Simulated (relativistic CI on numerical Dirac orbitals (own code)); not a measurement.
# Md32+: q coefficients and field-shift factors

Calculated at this level of theory: Dirac-Coulomb-Breit CI, orbitals from a KLI potential per configuration, derivatives by finite differences, unscaled Slater integrals, QED left out (own radial code, finite nucleus).

Configurations in the expansion (outside the closed core [Kr] 4d10 4f14): 5s²5p⁶5d, 5s²5p⁶5f, 5s²5p⁵5d², 5s²5p⁶6s, 5s5p⁶5d², 5s²5p⁵5d5f, 5s²5p⁶6p. Double excitations out of closed p, d and f shells are left out; levels of such configurations are missing from the list, as are those of other unlisted configurations, and high levels can miss mixing partners.

With x = (α/α₀)² − 1 an excitation energy changes as ω = ω₀ + qx; K = 2q/ω₀ is the relative enhancement. Terms are leading LS components, so labels can repeat. The field-shift factor is F = δν/δ⟨r²⟩ for the transition from the lowest level.

Lowest level 5s²5p⁶5d ²D3/2.

| Level | ω₀ (cm⁻¹) | q (cm⁻¹) | F (GHz/fm²) |
| --- | --- | --- | --- |
| 5s²5p⁶5d ²D5/2 | 172764 | 175600 | 30.7 |
| 5s²5p⁵5d² ⁴D°3/2 | 1026358 | 59260 | 85.4 |
| 5s²5p⁵5d² ⁴D°1/2 | 1031165 | 70480 | 86.7 |
| 5s²5p⁵5d² ⁴F°5/2 | 1048521 | 62690 | 86.7 |
| 5s²5p⁵5d² ²G°7/2 | 1058954 | 58030 | 85.9 |
| 5s²5p⁵5d² ²P°3/2 | 1103100 | 67160 | 88.4 |
| 5s²5p⁵5d² ⁴D°5/2 | 1182500 | 231800 | 115 |
| 5s²5p⁵5d² ⁴G°9/2 | 1203339 | 232600 | 116 |
| 5s²5p⁵5d² ⁴F°7/2 | 1205604 | 236400 | 117 |
| 5s²5p⁵5d² ⁴D°3/2 | 1216796 | 237600 | 115 |
| 5s²5p⁵5d² ⁴P°5/2 | 1219689 | 236300 | 117 |
| 5s²5p⁵5d² ²H°11/2 | 1229331 | 235000 | 118 |
| 5s²5p⁵5d² ²G°7/2 | 1232618 | 232700 | 117 |
| 5s²5p⁵5d² ²S°1/2 | 1243213 | 234700 | 115 |
| 5s²5p⁵5d² ²F°7/2 | 1258424 | 235700 | 119 |
| 5s²5p⁵5d² ⁴D°5/2 | 1261820 | 233500 | 119 |
| 5s²5p⁵5d² ⁴S°3/2 | 1267996 | 235300 | 118 |
| 5s²5p⁵5d² ²G°9/2 | 1274939 | 235600 | 119 |
| 5s²5p⁵5d² ²F°5/2 | 1320596 | 225400 | 120 |
| 5s²5p⁵5d² ²D°3/2 | 1352572 | 263400 | 81.4 |
| 5s²5p⁵5d² ⁴G°11/2 | 1376736 | 403500 | 147 |
| 5s²5p⁵5d² ²D°5/2 | 1390151 | 407900 | 147 |
| 5s²5p⁵5d² ²P°1/2 | 1391034 | 258100 | 104 |

At this charge energies of transitions that change n are usually good to better than 1 %, and those within a shell (Δn = 0) to a few per cent.

(1) Which transition from the lowest level has the largest |K|?

Answers

(1) 5s²5p⁶5d ²D5/2 at 172764 cm⁻¹, K = 2.03.
